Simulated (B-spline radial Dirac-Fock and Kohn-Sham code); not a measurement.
## X-ray emission lines of Es³⁺

System: the Es³⁺ ion, [Rn] 5f8 6d2 (an excited configuration).

Input of the calculation (task.json; shells as n, l, electrons):

```json
{"items": [{
  "Z": 99,
  "q": 3,
  "cfg": [[1, 0, 2], [2, 0, 2], [2, 1, 6], [3, 0, 2], [3, 1, 6], [3, 2, 10], [4, 0, 2], [4, 1, 6], [4, 2, 10], [4, 3, 14], [5, 0, 2], [5, 1, 6], [5, 2, 10], [5, 3, 8], [6, 0, 2], [6, 1, 6], [6, 2, 2]],
  "A": 252,
  "rrms": 5.8505,
  "do": ["binding"]
}]}
```

Command: `python xray_run.py task.json out`

Model: ΔSCF Dirac-Fock with Breit, self-energy and vacuum polarisation, finite nucleus, configuration average. Program: a radial B-spline solver. A line energy is the difference of two single-hole energies; the list is a selection of electric-dipole transitions between resolved j subshells. Correlation energy is missing from these numbers.

| line | energy (eV) | wavelength (Å) |
| --- | --- | --- |
| K-P3 | 138382.2 | 0.089595 |
| K-P2 | 138365.4 | 0.089606 |
| K-O3 | 138123.9 | 0.089763 |
| K-O2 | 138034.2 | 0.089821 |
| K-N3 | 137050.5 | 0.090466 |
| K-N2 | 136696.9 | 0.090700 |
| K-M3 | 133120.9 | 0.093137 |
| K-M2 | 131823.6 | 0.094053 |
| K-L3 | 118008.6 | 0.10506 |
| K-L2 | 112527.4 | 0.11018 |
| L1-P3 | 26782.9 | 0.46292 |
| L1-P2 | 26766.1 | 0.46321 |
| L1-O3 | 26524.6 | 0.46743 |
| L1-O2 | 26434.9 | 0.46902 |
| L2-P1 | 25810.3 | 0.48037 |
| L2-O4 | 25719.2 | 0.48207 |
| L1-N3 | 25451.2 | 0.48715 |
| L2-O1 | 25424.9 | 0.48765 |
| L1-N2 | 25097.6 | 0.49401 |
| L2-N4 | 24829.9 | 0.49933 |
